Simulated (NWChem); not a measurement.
```tsv
	SMILES	formula	geometry optimised at
A	[Br][Zn][F]	ZnBrF	PBE0/def2-SVP
B	C1=N[C@@H](C#C)S1	C4H3NS	PBE-D3(BJ)/def2-SVP
C	[S]=[Cr]([OH])(=[S])[F]	CrHS2OF	PBE-D3(BJ)/def2-SVP
D	BrBCl	BHBrCl	PBE0/def2-SVP
```

### Question
Rank by dipole moment, lowest first, as NWChem gives it at PBE0/6-31G*. Flexible species stand in one conformer each, which need not be the lowest.

### Answer
A (0.19 D), D (0.51 D), B (0.82 D), C (2.01 D)
